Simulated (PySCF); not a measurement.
## What settings do to a single point of [WO3F]−

The sound run of [WO3F]− (singlet) uses PySCF 2.14.0, RKS B3LYP, W def2-SVP with ECP60, O def2-SVP, F def2-SVP; non-relativistic Hamiltonian with scalar-relativistic core potentials where named; density fitting; no spin-orbit coupling, grid (50, 194), threshold 1e-8 Eh and 55 cycles, at the relaxed geometry:

```xyz
5

W     0.0000   -0.0844    0.0647
O     1.4322   -0.1092    1.0772
O     0.0000    1.3796   -0.9008
O    -1.4322   -0.1092    1.0772
F     0.0000   -1.6150   -1.0980
```

There W1 has a Mulliken charge of 0.93 e and the dipole about the centre of mass is 1.95 D. Each run below changes one thing and starts from free metal ions and neutral atoms unless it says otherwise; with 55 cycles, smearing, a level shift and second-order steps follow where DIIS fails, and their cycles count. Energy shifts count from the sound run.

| change | outcome | cycles | energy shift (eV) | largest force component (eV/Å) | charge on W1 (e) | dipole about the centre of mass (D) |
| --- | --- | --- | --- | --- | --- | --- |
| grid (30, 86) | converged | 11 | 0.0434 | 0.21 | 0.93 | 1.95 |
| charge changed by +5, spin kept, limit 62 cycles | refused | – | – | – | – | – |
| start from the bare core Hamiltonian, limit 99 cycles | converged | 16 | 0.0000 | 0.01 | 0.93 | 1.95 |
| all coordinates × 1.05 | converged | 11 | 0.68 | 3.31 | 0.97 | 1.79 |

(1) How does the run with this change end: threshold 0.001?

Forces carry noise of the integration grid, about 0.01 to 0.03 eV/Å.

## Answers

(1) outcome converged, cycles 6, energy shift (eV) 0.0050, largest force component (eV/Å) 0.15, charge on W1 (e) 0.95, dipole about the centre of mass (D) 1.98.

Time and hardware: 6 of the runs behind this (PySCF; inputs of 5 atoms) needed 1.8 to 25 s of wall time each (median 2.4 s), on 2 threads of Arm Neoverse V2. The hosts were shared with other jobs, which can slow a run.
